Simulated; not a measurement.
F2OTa, doublet, at a GFN2-xTB geometry (such geometries of metal compounds can be far from the true shape) (the multiplicity is a formal guess) (core potentials on Ta).

The program was given this input:
Input:
```yaml
crystal:
  periodic: [false, false, false]
  atoms:
    - {symbol: Ta, position_ang: [0.00449653, -0.00148257, -0.00089750]}
    - {symbol: O, position_ang: [1.61444879, -0.53230803, -0.32224167]}
    - {symbol: F, position_ang: [-0.66122332, -0.43528196, 1.64011204]}
    - {symbol: F, position_ang: [-0.81031412, 0.92046997, -1.34639528]}
basis:
  gaussian:
    orbitals: def2-SVPD
hamiltonian:
  xc: revpbe
magnetization: {spin_polarized: true, initial_magnetization: 1}
```

### Question
What total energy does the program with REVPBE/def2-SVPD give?

### Answer
-331.8739 Eh

### Question
What is the computed number of basis functions (REVPBE/def2-SVPD)?

### Answer
104

### Question
What is the computed <S^2> (REVPBE/def2-SVPD)?

### Answer
0.754
